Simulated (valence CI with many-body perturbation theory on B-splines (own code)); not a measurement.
## Lv103+: calculated level list

Calculated by configuration interaction combined with many-body perturbation theory (CI+MBPT): three valence electrons over a frozen Dirac-Fock core [Ne], radial functions for each j: 11 s, 11 p, 10 d, 8 f, 5 g, 2 h, with the one-electron correlation potential Σ1, the two-electron term Σ2, the three-electron term Σ3, Breit, model QED; selected CI, second order for the rest, scaled by the run's own slope (own B-spline code, finite nucleus).

The last digits are not significant, and no measured levels were compared; by estimate large intervals hold to a few tenths of a per cent, small ones and those within an open d or f shell to about a per cent. The start configuration was taken from a lighter ion of the sequence.

Levels 136 to 167 of 167, with energies above the lowest level, (3s^2 3p1/2) J=1/2. "Leading %" is the weight of the configuration and term that name the level; weights of strongly mixed levels are sums over their largest components and can fall short. In the jj column 3d3/2^4 stands for four electrons in 3d with j = 3/2. Lifetimes count E1, E2, E3, M1 and M2 decay at the calculated energies, and are blank where another channel may lead or the interval is too uncertain; long ones can be off by a factor of two.

| No. | Configuration | Term | J | E (Ry) | Leading % | Second component | Leading jj | Lifetime |
| --- | --- | --- | --- | --- | --- | --- | --- | --- |
| 136 | 3s 3p 4f | 2D | 5/2 | 931.8 | 42 | 28 % 3s 3p 4f 2F | 3s 3p1/2 4f7/2 (99 %) | 595 as |
| 137 | 3p2 4d | 2D | 5/2 | 942.0 | 38 | 17 % 3p2 4d 2F | 3p1/2^2 4d5/2 (98 %) | 1.21 fs |
| 138 | 3p2 3d | 2F | 7/2 | 942.6 | 50 | 40 % 3p2 3d 4D | 3p3/2^2 3d5/2 (100 %) | 2.25 fs |
| 139 | 3p2 3d | 4F | 9/2 | 942.7 | 66 | 34 % 3p2 3d 2G | 3p3/2^2 3d5/2 (100 %) | 2.28 fs |
| 140 | 3p2 3d | 2P | 1/2 | 944.4 | 65 | 21 % 3p2 3d 2S | 3p3/2^2 3d5/2 (100 %) | 2.19 fs |
| 141 | 3p2 3d | 2D | 5/2 | 946.8 | 73 | 18 % 3p2 3d 4D | 3p3/2^2 3d5/2 (100 %) | 2.24 fs |
| 142 | 3p2 3d | 2P | 3/2 | 947.7 | 46 | 24 % 3p2 3d 2D | 3p3/2^2 3d5/2 (100 %) | 2.19 fs |
| 143 | 3p2 4f | 2F° | 5/2 | 947.8 | 43 | 29 % 3p2 4f 4G° | 3p1/2^2 4f5/2 (99 %) | 552 as |
| 144 | 3p2 3d | 2D | 5/2 | 948.2 | 51 | 24 % 3p2 3d 4P | 3p3/2^2 3d5/2 (100 %) | 2.22 fs |
| 145 | 3d3 | 2D | 3/2 | 953.9 | 45 | 36 % 3d3 4F | 3d3/2^3 (100 %) | 1.86 fs |
| 146 | 3p2 4f | 2F° | 7/2 | 957.0 | 39 | 17 % 3p2 4f 4F° | 3p1/2^2 4f7/2 (99 %) | 591 as |
| 147 | 3p 3d2 | 4G° | 9/2 | 969.2 | 61 | 21 % 3p 3d2 2G° | 3p3/2 3d3/2 3d5/2 (100 %) | 2.57 fs |
| 148 | 3p 3d2 | 4F° | 7/2 | 970.1 | 33 | 24 % 3p 3d2 4D° | 3p3/2 3d3/2 3d5/2 (100 %) | 2.51 fs |
| 149 | 3p 3d2 | 2H° | 11/2 | 971.4 | 76 | 24 % 3p 3d2 4G° | 3p3/2 3d3/2 3d5/2 (100 %) | 2.68 fs |
| 150 | 3p 3d2 | 2F° | 5/2 | 971.8 | 36 | 26 % 3p 3d2 4D° | 3p3/2 3d3/2 3d5/2 (100 %) | 2.49 fs |
| 151 | 3p 3d2 | 4D° | 3/2 | 971.8 | 44 | 38 % 3p 3d2 2D° | 3p3/2 3d3/2 3d5/2 (100 %) | 2.46 fs |
| 152 | 3p 3d2 | 2S° | 1/2 | 971.9 | 40 | 25 % 3p 3d2 4P° | 3p3/2 3d3/2 3d5/2 (100 %) | 2.44 fs |
| 153 | 3p 3d2 | 4D° | 5/2 | 971.9 | 49 | 27 % 3p 3d2 4P° | 3p3/2 3d3/2 3d5/2 (100 %) | 2.49 fs |
| 154 | 3p 3d2 | 2G° | 7/2 | 972.4 | 43 | 19 % 3p 3d2 4D° | 3p3/2 3d3/2 3d5/2 (100 %) | 2.55 fs |
| 155 | 3p 3d2 | 2G° | 7/2 | 974.0 | 38 | 24 % 3p 3d2 4F° | 3p3/2 3d3/2 3d5/2 (100 %) | 2.52 fs |
| 156 | 3p 3d2 | 2D° | 5/2 | 974.1 | 45 | 21 % 3p 3d2 4D° | 3p3/2 3d3/2 3d5/2 (100 %) | 2.48 fs |
| 157 | 3p 3d2 | 2G° | 9/2 | 974.5 | 69 | 18 % 3p 3d2 2H° | 3p3/2 3d3/2 3d5/2 (100 %) | 2.58 fs |
| 158 | 3p 3d2 | 2P° | 3/2 | 974.7 | 33 | 31 % 3p 3d2 4S° | 3p3/2 3d3/2 3d5/2 (100 %) | 2.44 fs |
| 159 | 3p 3d2 | 2D° | 3/2 | 975.9 | 54 | 17 % 3p 3d2 4P° | 3p3/2 3d3/2 3d5/2 (100 %) | 2.48 fs |
| 160 | 3p 3d2 | 2F° | 5/2 | 976.5 | 72 | 18 % 3p 3d2 2D° | 3p3/2 3d3/2 3d5/2 (100 %) | 2.49 fs |
| 161 | 3p 3d2 | 2P° | 1/2 | 977.1 | 72 | 13 % 3p 3d2 4D° | 3p3/2 3d3/2 3d5/2 (100 %) | 2.47 fs |
| 162 | 3d3 | 4F | 5/2 | 999.8 | 76 | 21 % 3d3 2D | 3d3/2^2 3d5/2 (100 %) | 2.78 fs |
| 163 | 3d3 | 2H | 9/2 | 1000.6 | 52 | 40 % 3d3 2G | 3d3/2^2 3d5/2 (100 %) | 2.91 fs |
| 164 | 3d3 | 4P | 3/2 | 1000.7 | 38 | 36 % 3d3 4F | 3d3/2^2 3d5/2 (100 %) | 2.76 fs |
| 165 | 3d3 | 2G | 7/2 | 1001.0 | 50 | 27 % 3d3 2F | 3d3/2^2 3d5/2 (100 %) | 2.84 fs |
| 166 | 3d3 | 4P | 1/2 | 1001.4 | 54 | 46 % 3d3 2P | 3d3/2^2 3d5/2 (100 %) | 2.73 fs |
| 167 | 3d3 | 2D | 5/2 | 1005.0 | 56 | 25 % 3d3 2F | 3d3/2^2 3d5/2 (100 %) | 2.76 fs |

Where two levels of one J and parity lie close, their mixing, g and order are uncertain.

A run of the calculation behind this needed 74 s of wall time on one thread of Arm Neoverse V1. The host was shared with other jobs, which can slow a run.
